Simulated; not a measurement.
Reactions of CH8NSbSi, SMILES `N[CH]([SiH3])[SbH2]`.

Program: an electronic-structure code. Geometries: PBE0-D4/def2-TZVP. ΔE: electronic, gas phase. CBS: MP2 limit from def2 TZ/QZ plus the TZ coupled-cluster correction, frozen cores. This one scheme is used for every species. Elements past krypton have def2 core potentials. For As, Sb outer-core shells are correlated without core-valence functions, which leaves a few kJ/mol of doubt a bond. Scalar relativity is left out up to krypton. One conformer a species, not always the lowest.

(1) Order these by ΔE at CCSD(T)/CBS, lowest first. (An estimate is asked.)
A. `N[CH]([SiH3])[SbH2]` + arsine → `NC([SiH3])[AsH2]` + stibine
B. `N[CH]([SiH3])[SbH2]` + H₂ → stibine + `NC[SiH3]`
C. `N[CH]([SiH3])[SbH2]` + `C[SiH2]Cl` → `C[SiH](Cl)[SbH2]` + `NC[SiH3]`
D. `N[CH]([SiH3])[SbH2]` + `C=C=N` → `C=C=[N][SbH2]` + `NC[SiH3]`

Largest T1 diagnostic: 0.015, for `C=C=[N][SbH2]`.

Answers

(1) C (-57.3 kJ/mol), B (-38.4 kJ/mol), D (-26.8 kJ/mol), A (+4.4 kJ/mol).

Wall-clock times of runs on species here: PBE0-D4/def2-TZVP vibrational analysis (8 runs), 0.15 s to 3.2 min each. They ran on 2 to 4 threads of various Arm Neoverse and Intel Xeon processors (where recorded). Some shared hosts; development build.
